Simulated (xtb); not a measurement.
xtb input (GFN1-xTB):

```bash
xtb mol.xyz --gfn 1 --sp --chrg 0 --uhf 0
```
mol.xyz:
```
2

Cs    -0.00000000    -0.00000000    -0.69879313
Cl     0.00000000     0.00000000     2.26080130
```

Output:

```
           -------------------------------------------------
          |                Calculation Setup                |
           -------------------------------------------------

           -------------------------------------------------
          |                 G F N 1 - x T B                 |
           -------------------------------------------------

        Reference                      10.1021/acs.jctc.7b00118
      * Hamiltonian:
        H0-scaling (s, p, d)           1.850000    2.250000    2.000000
        zeta-weighting                 0.000000
      * Dispersion:
        s8                             2.400000
        a1                             0.630000
        a2                             5.000000
        s9                             0.000000
      * Repulsion:
        kExp                           1.500000
        rExp                           1.000000
      * Coulomb:
        alpha                          2.000000
        third order                    atomic
        anisotropic                    false
      * Halogen bond correction:
        rad-scale                      1.300000
        damping                        0.440000

          ...................................................
          :                      SETUP                      :
          :.................................................:
          :  # basis functions                  14          :
          :  # atomic orbitals                  13          :
          :  # shells                            5          :
          :  # electrons                         8          :
          :  # halogen bonds                     0          :
          :  max. iterations                   250          :
          :  Hamiltonian                  GFN1-xTB          :
          :  restarted?                      false          :
          :  GBSA solvation                  false          :
          :  PC potential                    false          :
          :  electronic temp.          300.0000000     K    :
          :  accuracy                    1.0000000          :
          :  -> integral cutoff          0.2500000E+02      :
          :  -> integral neglect         0.1000000E-07      :
          :  -> SCF convergence          0.1000000E-05 Eh   :
          :  -> wf. convergence          0.2000000E-04 e    :
          :  Broyden damping             0.4000000          :
          :  net charge                          0          :
          :  unpaired electrons                  0          :
          ...................................................

 iter      E             dE          RMSdq      gap      omega  full diag
   1     -4.5906175 -0.459062E+01  0.446E+00    2.90       0.0  T
   2     -4.5907951 -0.177604E-03  0.267E+00    2.98       1.0  T
   3     -4.5908115 -0.164182E-04  0.870E-02    2.97       1.0  T
   4     -4.5908186 -0.708359E-05  0.673E-03    2.93      10.5  T
   5     -4.5908186 -0.635672E-07  0.230E-03    2.92      30.7  T
   6     -4.5908186 -0.258032E-09  0.471E-05    2.92    1499.8  T
   7     -4.5908186 -0.154188E-11  0.147E-07    2.92  100000.0  T

   *** convergence criteria satisfied after 7 iterations ***

         #    Occupation            Energy/Eh            Energy/eV
      -------------------------------------------------------------
         1        2.0000           -0.8057429             -21.9254
         2        2.0000           -0.4184319             -11.3861
         3        2.0000           -0.4184319             -11.3861
         4        2.0000           -0.4146430             -11.2830 (HOMO)
         5                         -0.3072756              -8.3614 (LUMO)
         6                         -0.2185171              -5.9462
         7                         -0.2185171              -5.9462
         8                         -0.1304687              -3.5502
         9                          0.0638863               1.7384
       ...                                ...                  ...
        13                          0.0645690               1.7570
      -------------------------------------------------------------
                  HL-Gap            0.1073675 Eh            2.9216 eV
             Fermi-level           -0.3609593 Eh           -9.8222 eV

 SCC (total)                   0 d,  0 h,  0 min,  0.002 sec
 SCC setup                      ...        0 min,  0.000 sec (  3.869%)
 Dispersion                     ...        0 min,  0.000 sec (  1.308%)
 classical contributions        ...        0 min,  0.000 sec (  0.750%)
 integral evaluation            ...        0 min,  0.000 sec ( 25.601%)
 iterations                     ...        0 min,  0.001 sec ( 40.818%)
 molecular gradient             ...        0 min,  0.000 sec ( 21.370%)
 printout                       ...        0 min,  0.000 sec (  5.745%)

         :::::::::::::::::::::::::::::::::::::::::::::::::::::
         ::                     SUMMARY                     ::
         :::::::::::::::::::::::::::::::::::::::::::::::::::::
         :: total energy              -4.589763767250 Eh    ::
         :: gradient norm              0.009768552444 Eh/a0 ::
         :: HOMO-LUMO gap              2.921617165129 eV    ::
         ::.................................................::
         :: SCC energy                -4.590818632405 Eh    ::
         :: -> electrostatic           0.046654124247 Eh    ::
         :: repulsion energy           0.001295514857 Eh    ::
         :: dispersion energy         -0.000240649702 Eh    ::
         :: halogen bond corr.         0.000000000000 Eh    ::
         :: add. restraining           0.000000000000 Eh    ::
         :: total charge               0.000000000000 e     ::
         :::::::::::::::::::::::::::::::::::::::::::::::::::::

           -------------------------------------------------
          |                Property Printout                |
           -------------------------------------------------

    * Orbital Energies and Occupations

         #    Occupation            Energy/Eh            Energy/eV
      -------------------------------------------------------------
         1        2.0000           -0.8057429             -21.9254
         2        2.0000           -0.4184319             -11.3861
         3        2.0000           -0.4184319             -11.3861
         4        2.0000           -0.4146430             -11.2830 (HOMO)
         5                         -0.3072756              -8.3614 (LUMO)
         6                         -0.2185171              -5.9462
         7                         -0.2185171              -5.9462
         8                         -0.1304687              -3.5502
         9                          0.0638863               1.7384
        10                          0.0638863               1.7384
        11                          0.0643133               1.7501
        12                          0.0643133               1.7501
        13                          0.0645690               1.7570
      -------------------------------------------------------------
                  HL-Gap            0.1073675 Eh            2.9216 eV
             Fermi-level           -0.3609593 Eh           -9.8222 eV

  Mulliken/CM5 charges         n(s)   n(p)   n(d)
     1Cs    0.75812  0.90214   0.011  0.231  0.000
     2Cl   -0.75812 -0.90214   1.906  5.852 -0.000

Wiberg/Mayer (AO) data.
largest (>0.10) Wiberg bond orders for each atom

 ---------------------------------------------------------------------------
     #   Z sym  total        # sym  WBO       # sym  WBO       # sym  WBO
 ---------------------------------------------------------------------------
     1  55 Cs   0.464 --     2 Cl   0.464
     2  17 Cl   0.464 --     1 Cs   0.464
Note: The following floating-point exceptions are signalling: IEEE_DENORMAL
normal termination of xtb
 ---------------------------------------------------------------------------

Topologies differ in total number of bonds
Writing topology from bond orders to xtbtopo.mol

 dipole moment from electron density (au)
     X       Y       Z
   0.0000   0.0000  -4.9147  total (Debye):   12.492

           -------------------------------------------------
          | TOTAL ENERGY               -4.589763767250 Eh   |
          | GRADIENT NORM               0.009768552444 Eh/α |
          | HOMO-LUMO GAP               2.921617165129 eV   |
           -------------------------------------------------

------------------------------------------------------------------------
------------------------------------------------------------------------
 total:
 SCF:
```
